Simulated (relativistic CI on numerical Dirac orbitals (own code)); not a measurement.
Method of calculation: Dirac-Coulomb-Breit CI, orbitals from a KLI potential per configuration, QED by a radiative potential, unscaled Slater integrals (own radial code, finite nucleus).

The strongest absorption lines from the ground level of an ion, among the configurations computed and to levels below about 339 eV (vacuum wavelength in nm, gf): 3.7580 (0.31), 3.7988 (1.1), 3.8058 (0.49), 3.8777 (0.21), 3.8807 (0.21), 3.8932 (0.47), 3.9122 (0.059), 3.9416 (0.089).

Q: Which ion is it?
A. Pa XLVI
B. Pa XLIV
C. Es LII
D. Fr XL

A: B. Pa XLIV has 48 electrons and the ground level 4s2.4p6.4d10.4f2 3H_4; the strongest line goes to 4s2.4p6.4d9.4f3 3I°_5. The pattern of lines fixes the number of electrons, and along that sequence the line energies rise steadily with the charge (about as its square where n changes within one kind of shell, about linearly where n is kept but much faster in heavy ions where fine structure, which grows about as Z⁴, sets the gap, and irregularly where shells cross), which fixes Z. Configurations outside the model, such as inner-shell arrays, can give stronger lines. At this charge energies of transitions that change n are usually good to better than 1 %, and those within a shell (Δn = 0) to a few per cent.

LS names give the leading component of a level, which can be under half, so a name can repeat, a term be missing and a line seem to break the LS rules.

The run behind this took 1.8 s on one thread (processor not recorded).
